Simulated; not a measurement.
Results of a calculation; reference values are marked as such.
Hf41+, 31 electrons, occupied as [Ar] 3d10 4s2 4p1 (the NIST ground configuration).

Code: a radial shooting solver on a logarithmic mesh with Libxc functionals. Model: scalar-relativistic Kohn-Sham, OLYP, spin-polarised, spherical densities, point nucleus; open shells are filled with parallel spins first (spin-orbit coupling, left out, can overturn this in heavy ions).

Energy parts (eV):
| part | energy |
|---|---|
| total | -380946.52 |
| kinetic | 420082.04 |
| electron-nucleus | -872945.20 |
| Hartree | 78400.66 |
| exchange-correlation | -6484.02 |

Orbitals (lengths in bohr, moments of r in powers of bohr):
\begin{tabular}{lrrr}
orbital & occ. & eigenvalue (eV) & <r> \\ \hline
1s up & 1 & -67223.28 & 0.01898 \\
1s down & 1 & -67222.24 & 0.01898 \\
2s up & 1 & -13082.96 & 0.08024 \\
2s down & 1 & -13082.36 & 0.08024 \\
2p up & 3 & -11726.28 & 0.07158 \\
2p down & 3 & -11725.32 & 0.07158 \\
3s up & 1 & -4370.555 & 0.2052 \\
3s down & 1 & -4369.817 & 0.2052 \\
3p up & 3 & -3963.543 & 0.2042 \\
3p down & 3 & -3962.620 & 0.2041 \\
3d up & 5 & -3498.157 & 0.1839 \\
3d down & 5 & -3497.238 & 0.1838 \\
4s up & 1 & -2096.285 & 0.4105 \\
4s down & 1 & -2087.143 & 0.4104 \\
4p up & 1 & -1942.051 & 0.4201 \\
4p down & 0 & -1932.973 & 0.4203 \\
\end{tabular}

The highest occupied level is 4p up at -1942.1 eV. Spin moment in Bohr magnetons: 1.

Time and hardware: the calculation behind this needed 0.22 s (wall time) on one thread (processor not recorded).
